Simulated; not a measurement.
Input (SVWN5/def2-TZVP):

Input:
```yaml
crystal:
  periodic: [false, false, false]
  atoms:
    - {symbol: Sn, position_ang: [-0.29848630, 0.39766757, -0.25872627]}
    - {symbol: O, position_ang: [-1.41522141, -1.25126032, -0.29809351]}
    - {symbol: Cl, position_ang: [1.54388745, -0.58078211, 0.90123890]}
basis:
  gaussian:
    orbitals: def2-TZVP
hamiltonian:
  xc: {name: SVWN5}
magnetization: {spin_polarized: true, initial_magnetization: 1}
relax: {f_tol: 0.003, max_steps: 100}
```

End of the output:

```
reference -20338.87235702 eV, -747.4397729377 hartree; 24, 23 occupied and 94, 95 virtual orbitals, 795 factors
relax step   6: F+E_penalty+E_count = -20338.87232105 eV  Δ(F+E_penalty+E_count) = -3.692e-5 eV  max|allowed force component| = 1.107e-3 eV/Å  Δτ_max = 0.0026 Å  (31 SCF iters, accepted)
integrals: 0.04 GiB planned
795 factors; their error is unknown
mean field: 0.36 GiB planned
mean field evaluation 160: about -20338.8723 eV, gradient 2.3e-3 eV
mean field evaluation 192: about -20337.0519 eV, gradient 1.2e1 eV
mean field -20338.87232105 eV, -747.4397716159 hartree, gradient 1.7e-5 eV, S^2 0.753808; 5 other end points of the search recorded, 0 dependent functions left out
the calculation of the forces begins
reference -20338.87235702 eV, -747.4397729377 hartree; 24, 23 occupied and 94, 95 virtual orbitals, 795 factors
Total energy: -20338.87235702 eV, -747.4397729377 hartree
Atom 0 at    -0.279008     0.143296    -0.174220 Å, force    -0.001077    -0.000466    -0.000371 eV/Å
Atom 1 at    -1.598166    -1.140709    -0.417241 Å, force    -0.000030     0.000463    -0.000151 eV/Å
Atom 2 at     1.707353    -0.436962     0.935880 Å, force     0.001107     0.000003     0.000522 eV/Å
Dipole moment:     0.200219     0.543094    -0.066201 e Å
```

It need not be the lowest isomer of its formula.
